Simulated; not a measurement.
Mn(dadMe)Br2 (C₄H₈Br₂MnN₂). The state is a sextet with charge 0. Geometry PBE-D4/def2-SVP; atoms count from 1.

```xyz
17

Mn   -1.0267    0.2367   -1.1270
N     0.1788    1.3120    0.2605
C     0.3894    2.7433    0.2496
C     0.9444    0.5255    0.9671
C     0.7274   -0.9085    0.8644
N    -0.0345   -1.3442   -0.1021
C    -0.3608   -2.7490   -0.2177
H     0.5742    3.0589   -0.7991
H     1.2362    3.0612    0.8952
H    -0.5390    3.2565    0.5777
H     1.7405    0.9203    1.6301
H     1.1981   -1.5953    1.5968
H     0.1070   -3.3690    0.5771
H    -1.4658   -2.8531   -0.1771
H    -0.0421   -3.1223   -1.2137
Br   -0.3538    1.2982   -3.1398
Br   -3.2734   -0.4712   -0.8420
```

Q: Estimate the Mulliken populations from the PBE0/def2-TZVP orbitals of the program.

A: 
| atom | charge (e) | spin (α − β) | d electrons |
| --- | --- | --- | --- |
| Mn1 | 0.62 | 4.77 | 5.34 |
| N2 | -0.12 | -0.01 | – |
| C3 | -0.28 | 0.00 | – |
| C4 | 0.01 | 0.07 | – |
| C5 | 0.01 | 0.07 | – |
| N6 | -0.12 | -0.01 | – |
| C7 | -0.28 | 0.00 | – |
| H8 | 0.19 | 0.00 | – |
| H9 | 0.12 | 0.00 | – |
| H10 | 0.16 | 0.00 | – |
| H11 | 0.14 | 0.00 | – |
| H12 | 0.14 | 0.00 | – |
| H13 | 0.12 | 0.00 | – |
| H14 | 0.19 | 0.00 | – |
| H15 | 0.16 | 0.00 | – |
| Br16 | -0.51 | 0.06 | – |
| Br17 | -0.51 | 0.06 | – |
Mulliken values depend strongly on the basis.

Q: Where does the spin sit?

A: Summed by element: Mn 4.77, N -0.02, C 0.14, H 0.01, Br 0.11, of 5 unpaired in all. Largest on single atoms: Mn1 4.77, C4 0.07, C5 0.07.

Q: And the Mayer bond orders between heavy atoms (over 0.3)?

A: Mn1–N2 0.44 (2.13 Å); Mn1–N6 0.44 (2.13 Å); Mn1–Br16 0.81 (2.37 Å); Mn1–Br17 0.81 (2.37 Å); N2–C3 0.93 (1.45 Å); N2–C4 1.70 (1.31 Å); C4–C5 1.12 (1.45 Å); C5–N6 1.70 (1.31 Å); N6–C7 0.93 (1.45 Å).
